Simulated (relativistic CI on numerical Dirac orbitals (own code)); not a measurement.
Inner-shell lines of Th⁶⁰⁺

Computed by Dirac-Coulomb-Breit CI, orbitals from a KLI potential per configuration, QED by a radiative potential, valence Slater integrals scaled by 0.9 (own radial code, finite nucleus).

Configurations in the expansion (outside the closed core [Ar]): 3d10 4s2, 3d9 4s2 4p, 3d9 4s2 4f, 3d9 4s2 5p, 3d9 4s 4p2, 3d10 4s 4p, 3d9 4s 4p 4f. Levels of other configurations are missing.

The table holds the strongest lines. The upper levels have an inner-shell vacancy. Auger decay, open to those above the ionisation limit, is not computed, and radiative decays to configurations outside the model are missing too. Absolute energies can be off by a few tenths of a per cent, and at this charge the scaling can make term splittings too narrow, so close lines can change order. LS names give the leading component, which can be well under half, for lower levels too. Brackets number the levels in order of energy.

| E (eV) | Upper | Lower | A (s⁻¹) | gA (s⁻¹) |
| --- | --- | --- | --- | --- |
| 3470.0 | 3d9 4s 4p 4f 3D_1 [129] | 3d10 4s 4p 3P°_0 [2] | 5.78e+14 | 1.73e+15 |
| 3470.1 | 3d9 4s 4p 4f 3D_1 [133] | 3d10 4s 4p 3P°_1 [3] | 5.85e+14 | 1.75e+15 |
| 3470.2 | 3d9 4s 4p 4f 3D_2 [134] | 3d10 4s 4p 3P°_1 [3] | 5.78e+14 | 2.89e+15 |
| 3471.4 | 3d9 4s 4p 4f 3P_2 [247] | 3d10 4s 4p 3P°_2 [4] | 5.53e+14 | 2.76e+15 |
| 3471.9 | 3d9 4s2 4f 3D°_1 [75] | 3d10 4s2 1S_0 [1] | 5.89e+14 | 1.77e+15 |
| 3472.0 | 3d9 4s 4p 4f 1D_2 [255] | 3d10 4s 4p 1P°_1 [5] | 5.75e+14 | 2.87e+15 |
| 3472.0 | 3d9 4s 4p 4f 3D_1 [256] | 3d10 4s 4p 1P°_1 [5] | 5.93e+14 | 1.78e+15 |
| 3472.0 | 3d9 4s 4p 4f 3D_3 [249] | 3d10 4s 4p 3P°_2 [4] | 5.14e+14 | 3.60e+15 |
| 3474.5 | 3d9 4s 4p 4f 3P_1 [251] | 3d10 4s 4p 3P°_2 [4] | 5.61e+14 | 1.68e+15 |
| 3618.8 | 3d9 4s 4p 4f 3P_2 [291] | 3d10 4s 4p 3P°_2 [4] | 3.59e+14 | 1.80e+15 |
| 3620.3 | 3d9 4s 4p 4f 3D_2 [168] | 3d10 4s 4p 3P°_1 [3] | 7.97e+14 | 3.99e+15 |
| 3620.5 | 3d9 4s 4p 4f 3D_1 [160] | 3d10 4s 4p 3P°_0 [2] | 6.05e+14 | 1.81e+15 |
| 3621.8 | 3d9 4s 4p 4f 3P_1 [171] | 3d10 4s 4p 3P°_1 [3] | 8.42e+14 | 2.53e+15 |
| 3622.4 | 3d9 4s 4p 4f 3D_2 [296] | 3d10 4s 4p 3P°_2 [4] | 4.53e+14 | 2.27e+15 |
| 3622.8 | 3d9 4s2 4f 1P°_1 [139] | 3d10 4s2 1S_0 [1] | 9.25e+14 | 2.78e+15 |
| 3622.9 | 3d9 4s 4p 4f 1P_1 [317] | 3d10 4s 4p 1P°_1 [5] | 9.14e+14 | 2.74e+15 |
| 3623.0 | 3d9 4s 4p 4f 3P_1 [298] | 3d10 4s 4p 3P°_2 [4] | 8.59e+14 | 2.58e+15 |
| 3623.9 | 3d9 4s 4p 4f 1D_2 [318] | 3d10 4s 4p 1P°_1 [5] | 8.49e+14 | 4.24e+15 |
| 3625.5 | 3d9 4s 4p 4f 3D_3 [300] | 3d10 4s 4p 3P°_2 [4] | 7.43e+14 | 5.20e+15 |
| 3626.1 | 3d9 4s 4p 4f 3P_0 [319] | 3d10 4s 4p 1P°_1 [5] | 9.48e+14 | 9.48e+14 |

The run behind this took 1.9 s on one thread (processor not recorded).
